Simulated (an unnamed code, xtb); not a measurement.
Final energies of CH7Si2 (drawn as [SiH3][CH][SiH3]), multiplicity 2 in kcal/mol relative to the start "positions of Si1 and C2 exchanged", each level at its own relaxed geometry (xtb for GFN2-xTB, else the unnamed code in def2-TZVP; the unnamed code runs unrestricted). An optimiser finds the nearest stationary point, so a lower structure may exist.

GFN2-xTB has no spin polarisation.

The structure taken as zero, at PBE0/def2-TZVP:

```xyz
10

Si     0.3429    -0.8312    -0.3429
C      1.7421     0.2768     0.2501
Si    -1.8087    -0.0617     0.1050
H      2.7072    -0.2117     0.1001
H      1.7504     1.2206    -0.3033
H      1.6353     0.5054     1.3122
H      0.5248    -1.1913    -1.7800
H     -2.7994    -1.0646    -0.3701
H     -2.1200     1.2449    -0.5453
H     -1.9747     0.1131     1.5742
```
Charge 0, spin multiplicity 2.

| start | ends at PBE0 as | GFN2-xTB | PBE | PBE0 |
|---|---|---|---|---|
| positions of Si1 and C2 exchanged | C[SiH][SiH3] (C1) | 0.0 | 0.0 | 0.0 |
| bond Si1-C2 stretched by 0.5 A | same bonds (C2v) | 9.0 | 15.8 | ___ |

### Question
Estimate the withheld PBE0 energies.

### Answer

- bond Si1-C2 stretched by 0.5 A, PBE0: 14.2
